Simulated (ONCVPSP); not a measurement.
# Building the ONCV potential for Sr (PBE, scalar-relativistic).

ONCVPSP 4.0.1 was run on this input:

```
# ATOM AND REFERENCE CONFIGURATION
# atsym  z   nc   nv     iexc    psfile
  Sr 38.00    6    3        4      upf
#
#   n    l    f
    1    0    2.00
    2    0    2.00
    2    1    6.00
    3    0    2.00
    3    1    6.00
    3    2   10.00
    4    0    2.00
    4    1    6.00
    5    0    2.00
#
# PSEUDOPOTENTIAL AND OPTIMIZATION
# lmax
    2
#
#   l,   rc,      ep,       ncon, nbas, qcut
    0    2.50    0.00    4    8    4.50
    1    2.35    0.00    4    7    6.60
    2    2.40    0.10    4    8    4.30
#
# LOCAL POTENTIAL
# lloc, lpopt,  rc(5),   dvloc0
    4    3    1.55    2.00
#
# VANDERBILT-KLEINMAN-BYLANDER PROJECTORs
# l, nproj, debl
    0    2    1.20
    1    2    1.00
    2    2    3.80
#
# MODEL CORE CHARGE
# icmod, fcfact, rcfact
    0    0.00    0.00
#
# LOG DERIVATIVE ANALYSIS
# epsh1, epsh2, depsh
   -3.00    5.00    0.02
#
# OUTPUT GRID
# rlmax, drl
    6.00    0.01
#
# TEST CONFIGURATIONS
# ncnf
    4
# nvcnf
#   n    l    f
    3
    4    0    2.00
    4    1    6.00
    5    0    1.00
#
    3
    4    0    2.00
    4    1    6.00
    5    0    0.00
#
    3
    4    0    2.00
    4    1    6.00
    5    0    1.50
#
    3
    4    0    1.00
    4    1    6.00
    5    0    2.00
#
```

Command:

```bash
oncvpsp.x < Sr.dat > Sr.out
```

Resulting log (shortened: citation, most of the input echo, consistency checks and plot data are left out):

```
ONCVPSP  (Optimized Norm-Conservinng Vanderbilt PSeudopotential)
scalar-relativistic version 4.0.1

#   n    l    f        energy (Ha)
    1    0    2.00    -5.8568928E+02
    2    0    2.00    -7.9306058E+01
    2    1    6.00    -7.0466507E+01
    3    0    2.00    -1.2266173E+01
    3    1    6.00    -9.4134686E+00
    3    2   10.00    -4.7044724E+00
    4    0    2.00    -1.5030625E+00
    4    1    6.00    -8.3869822E-01
    5    0    2.00    -1.2958662E-01

Reference configufation results
  iterations    20
  all-electron total energy (Ha)   -3.17949285D+03

Begin loop to  construct optimized pseudo wave functions
and semi-local pseudopoentials for all angular momenta

Calculating optimized projector #   1

 for l=   0

    Fraction of norm inside rc  0.977001
    Optimizing pswf for qcut=   4.50 a_B^-1,  ecut=  10.14 Ha
    Residual kinetic energy error=  3.50D-06 Ha

    Energy error per electron        Cutoff
         Ha          eV             Ha
         0.01000     0.27211        2.72
         0.00100     0.02721        4.00
         0.00010     0.00272        7.40
         0.00001     0.00027        9.32

Calculating optimized projector #   2

 for l=   0

    Fraction of norm inside rc  0.085106
    Optimizing pswf for qcut=   4.50 a_B^-1,  ecut=  10.14 Ha
    Residual kinetic energy error=  8.48D-06 Ha

    Energy error per electron        Cutoff
         Ha          eV             Ha
         0.01000     0.27211        2.14
         0.00100     0.02721        3.79
         0.00010     0.00272        8.02
         0.00001     0.00027        9.99

   Wellstate for l =  1  n =  5
     eigenvalue =   0.1613
     asymptotic potential =   0.6613
     half-point radius =  4.8376

Calculating optimized projector #   1

 for l=   1

    Fraction of norm inside rc  0.901224
    Optimizing pswf for qcut=   6.59 a_B^-1,  ecut=  21.74 Ha
    Residual kinetic energy error=  2.55D-08 Ha

    Energy error per electron        Cutoff
         Ha          eV             Ha
         0.01000     0.27211        5.88
         0.00100     0.02721        7.78
         0.00010     0.00272        9.29
         0.00001     0.00027       12.29

Calculating optimized projector #   2

 for l=   1

    Fraction of norm inside rc  0.109073
    Optimizing pswf for qcut=   6.59 a_B^-1,  ecut=  21.74 Ha
    Residual kinetic energy error=  7.85D-08 Ha

    Energy error per electron        Cutoff
         Ha          eV             Ha
         0.01000     0.27211        5.02
         0.00100     0.02721        6.91
         0.00010     0.00272        9.11
         0.00001     0.00027       15.75

WARNING wellstate: moderately localized bound state found for n= 4 l=  2
WARNING scattering state with energy  0.05000000
WARNING will be used for the first projector

   Wellstate for l =  2  n =  5
     eigenvalue =   0.0500
     asymptotic potential =   0.5500
     half-point radius = 25.5499

   Wellstate for l =  2  n =  7
     eigenvalue =   3.8500
     asymptotic potential =   4.3500
     half-point radius =  4.0296

Calculating optimized projector #   1

 for l=   2

    Fraction of norm inside rc  0.080609
    Optimizing pswf for qcut=   4.30 a_B^-1,  ecut=   9.26 Ha
    Residual kinetic energy error=  8.35D-05 Ha

    Energy error per electron        Cutoff
         Ha          eV             Ha
         0.01000     0.27211        4.35
         0.00100     0.02721        6.84
         0.00010     0.00272        9.29
         0.00001     0.00027       32.40

Calculating optimized projector #   2

 for l=   2

    Fraction of norm inside rc  0.193998
    Optimizing pswf for qcut=   4.30 a_B^-1,  ecut=   9.26 Ha
    Residual kinetic energy error=  3.13D-02 Ha

    Energy error per electron        Cutoff
         Ha          eV             Ha
         0.01000     0.27211       11.35
         0.00100     0.02721       42.64
         0.00010     0.00272       52.57
         0.00001     0.00027       63.83

Construct Vanderbilt / Kleinmman-Bylander projectors

B matrix Hermiticity error, ll=   0
   1   2    7.3582E-05

  Orthonormal projector coefficients  2.2308E+00  5.5617E-01

B matrix Hermiticity error, ll=   1
   1   2    6.7332E-05

  Orthonormal projector coefficients -2.0832E+00  3.8029E-01

B matrix Hermiticity error, ll=   2
   1   2   -4.0534E-05

  Orthonormal projector coefficients -2.5959E+00 -5.7509E-01

Pseudoatom total energy  -31.105978

Diagnostic tests using Vanderbilt-Kleinman-Bylander pseudopotentials
  1 or more projectors used as specified by nproj input data

   l    rcore       rmatch      e in        delta e   norm test  slope test

   0   2.5019765   2.5779420  -1.5030625   0.0000007   1.0000921   1.0000827
   0   2.5019765   2.5779420  -0.1295866   0.0000005   1.0000138   1.0000110

   1   2.3566952   2.4282496  -0.8386982  -0.0000010   1.0001098   1.0001121
   1   2.3566952   2.4282496   0.1613018  -0.0000007   0.9999979   0.9999979

   2   2.4137670   2.4870542   0.0500000   0.0000005   1.0000280   1.0000280
   2   2.4137670   2.4870542   3.8500000   0.0000135   1.0001434   1.0001434

 Testing for bound ghosts
   n   l    E NL Schr. Eq   E Basis Diag.   E Cutoff

   1   0       -1.503062       -1.503060     42.34
   2   0       -0.129586       -0.112608     42.34

   2   1       -0.838699       -0.838690     40.27

   3   2       -0.047093       -0.035397     59.09

 Testing for highly-localized positive-energy ghosts
       l    <radius>/rc     E Basis Diag.   E Cutoff

Test configuration 0

   n   l     f        eae           eps        diff
   1   0  2.0000 -585.68928267
   2   0  2.0000  -79.30605834
   2   1  6.0000  -70.46650741
   3   0  2.0000  -12.26617313
   3   1  6.0000   -9.41346860
   3   2 10.0000   -4.70447241
   4   0  2.0000   -1.50306254   -1.50306189    6.54D-07
   4   1  6.0000   -0.83869822   -0.83869920   -9.84D-07
   5   0  2.0000   -0.12958662   -0.12958610    5.16D-07

    Total energies and differences
      AE_ref= -3.17949285D+03  AE_tst= -3.17949285D+03  dif=  0.00D+00
      PS_ref= -3.11059783D+01  PS_tst= -3.11059783D+01  dif=  1.07D-13
      PSP excitation error= -1.07D-13

Test configuration 1

   n   l     f        eae           eps        diff
   1   0  2.0000 -585.92572356
   2   0  2.0000  -79.54203432
   2   1  6.0000  -70.70250960
   3   0  2.0000  -12.50169746
   3   1  6.0000   -9.64896397
   3   2 10.0000   -4.93992021
   4   0  2.0000   -1.73573789   -1.73620338   -4.65D-04
   4   1  6.0000   -1.06992142   -1.06998666   -6.52D-05
   5   0  1.0000   -0.30679261   -0.30681530   -2.27D-05

    Total energies and differences
      AE_ref= -3.17949285D+03  AE_tst= -3.17927657D+03  dif=  2.16D-01
      PS_ref= -3.11059783D+01  PS_tst= -3.08896732D+01  dif=  2.16D-01
      PSP excitation error= -2.39D-05

Test configuration 2

   n   l     f        eae           eps        diff
   1   0  2.0000 -586.20863026
   2   0  2.0000  -79.82407011
   2   1  6.0000  -70.98458850
   3   0  2.0000  -12.78288192
   3   1  6.0000   -9.93009147
   3   2 10.0000   -5.22095918
   4   0  2.0000   -2.01109303   -2.01245186   -1.36D-03
   4   1  6.0000   -1.34197043   -1.34219254   -2.22D-04

    Total energies and differences
      AE_ref= -3.17949285D+03  AE_tst= -3.17887211D+03  dif=  6.21D-01
      PS_ref= -3.11059783D+01  PS_tst= -3.04851229D+01  dif=  6.21D-01
      PSP excitation error= -1.09D-04

Test configuration 3

   n   l     f        eae           eps        diff
   1   0  2.0000 -585.80116947
   2   0  2.0000  -79.41776390
   2   1  6.0000  -70.57822329
   3   0  2.0000  -12.37770295
   3   1  6.0000   -9.52498716
   3   2 10.0000   -4.81597225
   4   0  2.0000   -1.61349421   -1.61367556   -1.81D-04
   4   1  6.0000   -0.94857998   -0.94860377   -2.38D-05
   5   0  1.5000   -0.21536477   -0.21537079   -6.02D-06

    Total energies and differences
      AE_ref= -3.17949285D+03  AE_tst= -3.17940689D+03  dif=  8.60D-02
      PS_ref= -3.11059783D+01  PS_tst= -3.10200088D+01  dif=  8.60D-02
      PSP excitation error= -7.44D-06

Test configuration 4

   n   l     f        eae           eps        diff
   1   0  2.0000 -586.25382060
   2   0  2.0000  -79.86190045
   2   1  6.0000  -71.02288451
   3   0  2.0000  -12.81400134
   3   1  6.0000   -9.96079449
   3   2 10.0000   -5.25066249
   4   0  1.0000   -1.96363633   -1.98206629   -1.84D-02
   4   1  6.0000   -1.27395193   -1.28022680   -6.27D-03
   5   0  2.0000   -0.36957857   -0.37036212   -7.84D-04

    Total energies and differences
      AE_ref= -3.17949285D+03  AE_tst= -3.17776483D+03  dif=  1.73D+00
      PS_ref= -3.11059783D+01  PS_tst= -2.93689082D+01  dif=  1.74D+00
      PSP excitation error= -9.05D-03
```

The run took about 3.6 s on one core of a shared server CPU.
